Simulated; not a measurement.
Reactions of `[CH3][Al]([OH])[Br]`.

Program: an electronic-structure code. Geometries: PBE0-D4/def2-TZVP. ΔE: electronic, gas phase. CBS: MP2 limit from def2 TZ/QZ plus the TZ coupled-cluster correction, frozen cores. This one scheme is used for every species. DFT in def2-TZVPP. For Br, Ge outer-core shells are correlated without core-valence functions, which leaves a few kJ/mol of doubt a bond. Scalar relativity is left out up to krypton. One conformer a species, not always the lowest.

| reaction | ωB97X-V (kJ/mol) | CCSD/CBS(def2) (kJ/mol) | CCSD(T)/CBS(def2) (kJ/mol) |
| --- | --- | --- | --- |
| `[CH3][Al]([OH])[Br]` + `F[CH2][AlH][Br]` → `[CH3][Al]([Br])[Br]` + `[OH][AlH][CH2]F` | 2 | 1 | 1 |
| `[CH3][Al]([OH])[Br]` + CH₃OH → `C[O][Al]([CH3])[OH]` + HBr | 36 | 38 | 38 |
| `[CH3][Al]([OH])[Br]` + `COC(C)OC` → `C[O][Al]([OH])[Br]` + `COC(C)C` | -117 | -127 | -124 |
| `[CH3][Al]([OH])[Br]` + `[SiH3]OCS[SiH3]` → `[OH][Al]([Br])[O][SiH3]` + `CCS[SiH3]` | -186 | -200 | -196 |
| `[CH3][Al]([OH])[Br]` + silanol → `[OH][Al]([Br])[O][SiH3]` + CH₄ | -150 | -155 | -153 |
| `[CH3][Al]([OH])[Br]` + NH₃ → `[NH2][Al]([OH])[Br]` + CH₄ | -82 | -85 | -83 |
| `[CH3][Al]([OH])[Br]` + `C=C(O)F` → `[CH3][Al]([OH])[F]` + `C=C(O)Br` | -8 | -18 | -21 |
| `[CH3][Al]([OH])[Br]` + HBr → `[CH3][Al]([Br])[Br]` + H₂O | -20 | -27 | -27 |
| `[CH3][Al]([OH])[Br]` + `CC(F)[SiH3]` → `[OH][Al]([F])[Br]` + `CC(C)[SiH3]` | -204 | -219 | -219 |
| `[CH3][Al]([OH])[Br]` + `[CH3][Ge]([F])([F])[Cl]` → `[OH][Al]([Cl])[Br]` + `[CH3][Ge]([CH3])([F])[F]` | -70 | -79 | -77 |

Largest T1 diagnostic: 0.012, for `C=C(O)F`.

Wall times of runs on species here (2 to 16 atoms): PBE0-D4/def2-TZVPP single point (27 runs), 0.2 to 7.5 s each on 2 to 4 threads, plus one NVIDIA H100 GPU for one of the runs; PBE0-D4/def2-TZVP vibrational analysis (27 runs), 0.8 s to 6.6 min each on 2 to 4 threads, plus one NVIDIA H100 GPU for one of the runs. They ran on various AMD EPYC, Arm Neoverse and Intel Xeon processors (where recorded). Some hosts and some GPUs were shared, so the times are rough. The program was a development build.
